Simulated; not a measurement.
# Reading a saddle point

A first-order saddle point of GeSiH7, doublet, PBE0-D4/def2-TZVP, with one imaginary mode of 511i cm⁻¹:

```
atom    x (Å)    y (Å)    z (Å)
  H1  -0.0105  -0.0151  -0.0786
 Si2   0.1738   0.2887   1.7967
 Ge3  -0.1707  -0.2827  -1.7533
  H4  -0.1890   1.7025   2.0814
  H5   1.5876   0.0285   2.1773
  H6  -0.7378  -0.6374   2.5200
  H7   1.0405  -1.0895  -2.2517
  H8  -0.2276   1.0742  -2.4758
  H9  -1.4664  -1.0692  -2.0161
```

Basis: def2-TZVPP and def2-QZVPP; cores frozen in the correlated methods; orbitals are unrestricted. Filled d shells of the heavier atoms are correlated. The def2 sets are not built for correlating such inner shells, so the correlated values are less sure here. Extrapolation: Hartree–Fock as exp(−7.88 √X), correlation as X^−2.97.

(1) Which contacts change along the imaginary mode, and what lies on either side? (Judge from chemistry; the calculation decides.)

(2) Which side is lower, and how far does the saddle lie above each? (An estimate is asked for; the value comes from the calculation.)

The T1 diagnostic stays at or below 0.014. ⟨S²⟩ of the unrestricted Hartree–Fock references: 0.75 to 0.77 (a pure state has 0.75). The start structure is not quite a true minimum (one mode of 58i cm⁻¹). The end structure is not quite a true minimum (one mode of 57i cm⁻¹).

## Answers

(1) By the calculation: The step is GeH₃ + SiH₄ → GeH₄ + SiH₃, with the molecules in contact on both sides. Shortening one way: H1–Ge3; lengthening the same way: H1–Si2.
```json
{"pair": "H1–Ge3", "one side (Å)": "3.35", "saddle (Å)": "1.70", "other side (Å)": "1.54"}
{"pair": "H1–Si2", "one side (Å)": "1.49", "saddle (Å)": "1.91", "other side (Å)": "3.20"}
```

(2) Computed: The side with H1–Si2 short is lower by 0.253 eV; the saddle lies 0.526 eV above it and 0.272 eV above the other (CCSD(T) at an estimated basis limit (MP2 extrapolated from triple and quadruple zeta, plus CCSD(T) − MP2 in triple zeta); electronic energies).

Radical steps of this kind take place in plasma deposition and etching.

For scale, one of the runs: CCSD(T)/def2-TZVPP, 188 basis functions, launched by `dft run in.yaml --threads 4 --pin off --events-out ev --progress --plain --max-ram 9574MiB`. Time: 110 s of wall clock on 4 CPU threads of an Arm Neoverse V2; the host was shared. Peak host memory: 4.7 GiB.
